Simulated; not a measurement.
B₃F₃. Total charge 0; singlet. Geometry relaxed at PBE0-D4/def2-SVP.

```
atom   x (Å)   y (Å)   z (Å)
  B1   0.702  -0.332   0.761
  B2  -0.611  -0.116  -0.891
  B3  -0.173   0.858   0.249
  F4   1.312  -1.444   0.960
  F5  -0.430   2.131   0.619
  F6  -0.799  -1.097  -1.698
```

The structure comes from a short search, and lower isomers may exist.

(1) Estimate the harmonic wavenumbers at RKS PBE0-D4/def2-SVP (unscaled). Is this a minimum?

Results:

(1) 94, 182, 195, 231, 374, 406, 559, 607, 843, 1294, 1535, 1702 cm⁻¹. Yes, no mode is imaginary beyond noise. Zero-point energy 48.0 kJ/mol. It took 24 s on 4 threads of Intel Xeon Platinum 8259CL on a shared host.
